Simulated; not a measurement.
All-electron atom: the actinium ion Ac73+ in [Ne] 3s2 3p4. Method: non-relativistic Kohn-Sham, LDA (Slater exchange, Perdew-Wang correlation), spin-unpolarised, spherical densities, point nucleus; relativity is left out, which matters for an element this heavy; computed with a radial shooting solver on a logarithmic mesh with Libxc functionals.

Radial electron density D(r) = 4 pi r^2 rho(r):

r (bohr),D(r) (e/bohr)
0.0007009,2.765
0.000784,3.408
0.0008699,4.132
0.000973,5.076
0.00108,6.132
0.001208,7.499
0.001351,9.146
0.001499,10.97
0.001676,13.29
0.00186,15.84
0.002081,19.06
0.002309,22.53
0.002582,26.85
0.002888,31.82
0.003205,37.03
0.003585,43.31
0.003977,49.74
0.004449,57.25
0.004936,64.67
0.005521,72.98
0.006176,81.38
0.006853,89.01
0.007665,96.68
0.008505,103.0
0.009513,108.4
0.01056,112.0
0.01181,114.0
0.01321,114.0
0.01465,112.5
0.01639,109.5
0.01819,106.3
0.02034,103.4
0.02257,102.1
0.02525,103.3
0.02824,107.6
0.03133,114.4
0.03505,123.7
0.03889,132.4
0.04349,139.5
0.04826,141.7
0.05398,137.3
0.06038,125.4
0.067,109.0
0.07494,88.56
0.08315,70.81
0.093,56.72
0.1032,50.05
0.1154,49.08
0.1291,51.27
0.1433,52.36
0.1602,49.42
0.1778,42.19
0.1989,31.20
0.2207,20.62
0.2468,11.28
0.2761,5.175
0.3063,2.112
0.3426,0.6561
0.3802,0.1801
0.4252,0.03499
0.4718,0.005936
0.5278,0.0006499

D(r) has 3 maxima, at r = 0.0125, 0.0479, 0.141 bohr, and minima at 0.0228, 0.111 bohr, inside which lie 1.99, 10.53 electrons.

The run behind this took 0.07 s of wall time on one thread (processor not recorded).
